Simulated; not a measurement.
Results of a calculation; reference values are marked as such.
Species: Th LVIII. Configuration: [Ar] 3d10 4s2 4p3. Level of theory: scalar-relativistic Kohn-Sham, LB94 model potential, spin-polarised, spherical densities, finite nucleus; open shells are filled with parallel spins first (spin-orbit coupling, left out, can overturn this in heavy ions); Fermi nuclear charge, rms radius 5.7848 fm (a radial shooting solver on a logarithmic mesh with Libxc functionals).

Unscreened Slater integrals over Kohn-Sham orbitals (eV). They are taken over the spin-up orbitals. Empty in this configuration: 4d.

F0(4p,4p): 78.584
F2(4p,4p): 40.640
F0(4p,4s): 80.051
G1(4p,4s): 53.565
F0(4p,3d): 99.260
F2(4p,3d): 29.330
G1(4p,3d): 9.4627
G3(4p,3d): 9.6543
F0(4p,3p): 97.565
F2(4p,3p): 31.262
G0(4p,3p): 8.5558
G2(4p,3p): 10.255
F0(4p,4d): 79.067
F2(4p,4d): 40.161
G1(4p,4d): 49.416
G3(4p,4d): 31.842
F0(4s,4s): 81.688
F0(4s,3d): 101.97
G2(4s,3d): 10.068
F0(4s,3p): 100.18
G1(4s,3p): 10.419
F0(4s,4d): 80.626
G2(4s,4d): 39.863
F0(3d,3d): 177.97
F2(3d,3d): 91.304
F4(3d,3d): 58.894
F0(3d,3p): 166.47
F2(3d,3p): 80.059
G1(3d,3p): 86.992
G3(3d,3p): 57.728
F0(3d,4d): 101.65
F2(3d,4d): 31.420
F4(3d,4d): 16.056
G0(3d,4d): 9.8835
G2(3d,4d): 12.862
G4(3d,4d): 10.220
F0(3p,3p): 159.90
F2(3p,3p): 79.822
F0(3p,4d): 98.991
F2(3p,4d): 31.401
G1(3p,4d): 7.7037
G3(3p,4d): 8.1715
F0(4d,4d): 79.857
F2(4d,4d): 40.438
F4(4d,4d): 27.617

Derived for the open shells (J is the average intra-shell exchange parameter used in DFT+U). 4p: J = F2/5 = 8.128 eV.

Timing: the run behind this needed 0.18 s on one thread (processor not recorded).
